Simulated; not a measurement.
Reactions of `CS[SiH](N)O`.

Isolated molecules relaxed with PBE0-D4/def2-TZVP; ΔE leaves out vibrations. CBS: MP2 limit from def2 TZ/QZ plus the TZ coupled-cluster correction, frozen cores. This one scheme is used for every species. Functionals use def2-TZVPP. One conformer a species, not always the lowest.

| reaction | B2PLYP (kcal/mol) | CCSD(T)/CBS(def2) (kcal/mol) |
| --- | --- | --- |
| `CS[SiH](N)O` + `OBCO` → `CS[SiH](O)O` + `NCBO` | -17.0 | -17.1 |
| `CS[SiH](N)O` + `N[SiH](O)O` → `N[Si@H](O)O[Si@@H](N)O` + CH₃SH | -18.4 | -17.8 |
| `CS[SiH](N)O` → `NO` + `CS[SiH]` | 130.1 | 133.2 |
| `CS[SiH](N)O` + H₂O → `CS[SiH](O)O` + NH₃ | -12.0 | -10.8 |
| `CS[SiH](N)O` → NH₃ + `CS[Si]O` | 44.2 | 46.6 |
| `CS[SiH](N)O` + `N[SiH2]N` → `N[SiH2]N[SiH](N)O` + CH₃SH | -6.0 | -5.9 |
| `CS[SiH](N)O` + H–F → `CS[SiH](O)F` + NH₃ | -22.6 | -20.8 |
| `CS[SiH](N)O` → `NC(S)O[SiH3]` | 61.5 | 62.9 |
| `CS[SiH](N)O` + `OC(F)[SiH3]` → `CS[SiH](N)[SiH3]` + `OC(O)F` | 25.8 | 25.2 |
| `CS[SiH](N)O` → `CS[Si]N` + H₂O | 52.0 | 53.1 |

Largest T1 diagnostic: 0.016, for `CS[SiH]`.

Wall times of runs on species here: PBE0-D4/def2-TZVP vibrational analysis (12 runs), 0.8 s to 2.2 min each. They ran on 2 to 4 threads of various AMD EPYC, Arm Neoverse and Intel Xeon processors (where recorded). Some shared hosts; development build.
